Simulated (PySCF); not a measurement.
Work out the structure from these simulated measurements.

Formula: C5H8FN.

| Property | Result |
| --- | --- |
| 1H NMR | chemical shifts (computed TMS as zero) by class: 5.09 (1 H), 1.99 (1 H), 1.98 (1 H), 1.59 (1 H), 1.16 (3 H), 1.11 (1 H) ppm [GIAO PBE0/pcSseg-1] |
| 13C NMR | chemical shifts (computed TMS as zero) by class: 122.0 (1 C), 83.0 (1 C), 41.8 (1 C), 21.8 (1 C), 16.1 (1 C) ppm [GIAO PBE0/pcSseg-1] |
| Dipole | 3.81 D [PBE0/def2-SVPD] |
| UV, strongest line | among the 6 lowest singlet transitions: S4 at 8.41 eV (147 nm, f = 0.013) [TDDFT PBE0/def2-SVPD] |
| Rotational structure | rotational constants A, B, C: 4.001, 1.577, 1.203 GHz [GFN2-xTB] |
| Triplet | lowest triplet excitation (Tamm–Dancoff): 6.26 eV [TDA PBE0/def2-SVPD] |

The electronic properties come from PySCF, for the isolated species, density fitting. Levels stand in brackets. Isolated species at its GFN2-xTB geometry (one conformer only). Each NMR value is the plain mean over a class of atoms that symmetry, rotation or inversion makes alike.

Question: Propose a structure and show how it fits.

Answer: Numbering: `[CH3:1][CH2:2][CH2:3][C@H:4]([F:5])[C:6]#[N:7]`. Its formula, C5H8FN, gives 2 degrees of unsaturation: 0 rings and 2 π bonds in the structure found. 5 carbons fall into 5 classes; from least to most shielded: nitrile carbon [C6] (122.0 ppm), sp3 C–F carbon [C4] (83.0 ppm), chain CH2 carbon [C3] (41.8 ppm), chain CH2 carbon [C2] (21.8 ppm), methyl carbon [C1] (16.1 ppm). Hydrogen classes from least to most shielded: 1 H on an sp3 C–F carbon, C4 (5.09 ppm), 1 H on a chain CH2 carbon, C3 (1.99 ppm), 1 H on a chain CH2 carbon, C3 (1.98 ppm), 1 H on a chain CH2 carbon, C2 (1.59 ppm), 3 H on a methyl carbon, C1 (1.16 ppm), 1 H on a chain CH2 carbon, C2 (1.11 ppm). The optimised geometry has point group C1 and is an asymmetric top. Structure: `CCC[C@H](F)C#N`. Computed isomers that give other values at the same levels: `F[C@@H]1C=NCCC1` (rotational constant A: 4.792 GHz; this holds for the one conformer computed); `F[C@H]1CCC=NC1` (13C chemical shifts (computed TMS as zero) by class: 164.5 (1 C), 90.0 (1 C), 58.5 (1 C), 33.3 (1 C), 29.7 (1 C) ppm); `[H]/N=C\C=C(\F)CC` (13C chemical shifts (computed TMS as zero) by class: 185.2 (1 C), 166.1 (1 C), 115.4 (1 C), 27.9 (1 C), 16.4 (1 C) ppm). The assignments are read from this structure; whether some other isomer fits the data as well wasn't checked. The mirror image fits equally.

The values belong to the conformer `[CH3:1][CH2:2][CH2:3][C@H:4]([F:5])[C:6]#[N:7]`: C1–C2–C3–C4 178°, C2–C3–C4–F5 -174°.

Timing: 5 timed runs behind this (inputs of 15 atoms) needed 21 to 58 s of wall time each (median 35 s), on one thread of various Arm Neoverse processors (where recorded). For example: PBE0/pcSseg-1 NMR shielding (3 runs), 21 to 36 s each; TDDFT PBE0/def2-SVPD, 35 s. Each time covers all that its run computed. Some hosts were shared, so the times are rough.
